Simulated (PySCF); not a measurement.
Structure problem from calculated spectra and properties.

Formula: C3H9GaO.

* 1H NMR: chemical shifts (computed TMS as zero) by class: 4.77 (3 H), 2.47 (6 H) ppm [GIAO B3LYP/pcSseg-1 (pcSseg-2 on Ga)]
* Rotational structure: rotational constants A, B, C: 7.951, 1.390, 1.222 GHz [PBE0-D3(BJ)/def2-SVP]
* Dipole: 5.98 D [PBE0/def2-SVPD]
* 13C NMR: chemical shifts (computed TMS as zero) by class: 230.0 (1 C), 31.4 (2 C) ppm [GIAO B3LYP/pcSseg-1 (pcSseg-2 on Ga)]
* Couplings: largest of the computed one-bond spin–spin couplings (means over like bonds): 13C–1H +124.6 (×6), 13C–13C +36.8 (×2), 17O–13C +35.6 Hz [PBE/pcJ-1 (pcSseg-1 on Ga), spin–dipole term left out]
* UV, first state: lowest singlet excitation: 4.48 eV (277 nm, f = 0.001) [TDDFT PBE0/def2-SVPD]
* NMR, other nuclei: isotropic shieldings of nuclei other than C and H, by class: -234 (1 O), 1461 (1 Ga) ppm [GIAO B3LYP/pcSseg-1 (pcSseg-2 on Ga)]
* Polarisability: 76.9 au [PBE0/def2-SVPD]

Gas-phase values; electronic properties from PySCF, density fitting. Levels stand in brackets. Geometry: PBE0-D3(BJ)/def2-SVP, one conformer, isolated molecule. The calculation is non-relativistic and has no spin–orbit coupling, an omission that weighs most on gallium. NMR values are class means; diastereotopic atoms form classes of their own.

Q: Propose a structure and show how it fits.

A: 3 carbons fall into 2 classes; from least to most shielded: carbon bonded to 2 C and O (230.0 ppm), carbon bonded to C and 3 H (31.4 ppm, 2 C, up to 8.0 ppm apart in this geometry). Hydrogen classes from least to most shielded: 3 H on a gallium bonded to O and 3 H (4.77 ppm), 6 H on 2 like atoms (carbon bonded to C and 3 H) (2.47 ppm, a mean of values up to 0.5 ppm apart in this geometry). The other shieldings belong to: -234 ppm, oxygen bonded to C and Ga; 1461 ppm, gallium bonded to O and 3 H. The couplings run between: +124.6 Hz, carbon bonded to C and 3 H and its hydrogen (with 5 like pairs); +36.8 Hz, carbon bonded to 2 C and O and carbon bonded to C and 3 H (with 1 like pair); +35.6 Hz, oxygen bonded to C and Ga and carbon bonded to 2 C and O. By its constants the optimised geometry is an asymmetric top. Structure: `[H][Ga]([H])([H])<-[O]=C(C)C` (Ga(OCMe2)H3). Computed isomers that give other values at the same levels: `CC(C)[O][GaH2]` (lowest singlet excitation: 5.11 eV (243 nm, f = 0.002)); `[H][Ga]([H])[O]C(C)C` (13C chemical shifts (computed TMS as zero) by class: 72.2 (1 C), 31.4 (2 C) ppm). The assignments are read from this structure; whether some other isomer fits the data as well wasn't checked. NMR values of atoms bound to Ga lack the spin–orbit term that these neighbours bring.

Wall times with 14 atoms in the input: B3LYP/pcSseg-1 Ga:pcSseg-2 NMR shielding (2 runs), 19 to 63 s each; PBE/pcJ-1 Ga:pcSseg-1 indirect spin-spin coupling, 1.7 min; TDDFT PBE0/def2-SVPD (2 runs), 97 s to 2.1 min each; PBE0-D3(BJ)/def2-SVP geometry optimisation, 3.4 min. They ran on one thread of various Arm Neoverse and Intel Xeon processors. This isn't a like-for-like benchmark. The hosts were shared, so the times are rough.
